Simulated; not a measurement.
Relaxation path of Ge2H6Si2 (drawn as [GeH2]=[SiH][Si][GeH3]). Method: PBE0/def2-TZVP, restricted as run.

SMILES: [GeH2]=[SiH][Si][GeH3]
```xyz
10

Si    -0.3249     0.9924     1.3791
Si     1.2162     1.1954    -0.2289
Ge     2.5787    -0.4639    -0.5183
Ge    -2.1356    -0.1629     0.4703
H      1.7377     2.5246    -0.5789
H      2.2215    -1.6537     0.5580
H      2.2669    -1.1957    -1.9686
H     -2.2624     0.2596    -0.9962
H     -1.9313    -1.6882     0.5672
H     -3.3667     0.1924     1.3163
```
Charge 0, spin multiplicity 1.

Energy above the end point at the optimiser's evaluations (trial steps that it rejected included):

```csv
evaluation,kcal/mol
1,63.49
4,40.24
7,33.19
10,27.01
12,23.27
15,21.67
18,21.51
21,19.42
24,17.95
27,17.80
29,17.78
32,17.78
35,17.77
38,15.87
41,7.30
44,1.22
46,2.20
49,0.03
52,0.00
55,0.00
```

Distances along the way (Å):

```json
[
 {"evaluation": "1", "Ge4–H8": "1.53", "Si1–Ge3": "3.76", "Si2–Ge4": "3.68", "Si2–H8": "3.68"},
 {"evaluation": "11", "Ge4–H8": "1.54", "Si1–Ge3": "2.80", "Si2–Ge4": "3.29", "Si2–H8": "3.35"},
 {"evaluation": "22", "Ge4–H8": "1.56", "Si1–Ge3": "2.52", "Si2–Ge4": "2.60", "Si2–H8": "2.72"},
 {"evaluation": "33", "Ge4–H8": "1.57", "Si1–Ge3": "2.51", "Si2–Ge4": "2.60", "Si2–H8": "2.57"},
 {"evaluation": "44", "Ge4–H8": "2.76", "Si1–Ge3": "2.37", "Si2–Ge4": "2.57", "Si2–H8": "1.52"},
 {"evaluation": "55", "Ge4–H8": "2.98", "Si1–Ge3": "2.33", "Si2–Ge4": "2.47", "Si2–H8": "1.49"}
]
```

Outcome: it rearranges (lost Ge4–H8; formed Si1–Ge3, Si2–Ge4, Si2–H8); minimum (Cs). On the way the run lingered on a plateau 21.6 kcal/mol above its end. Another start of this set ends 12.1 kcal/mol lower at this level (bonds 1 Ge–Ge, 2 Ge–H, 4 Ge–Si, 4 H–Si; Cs).
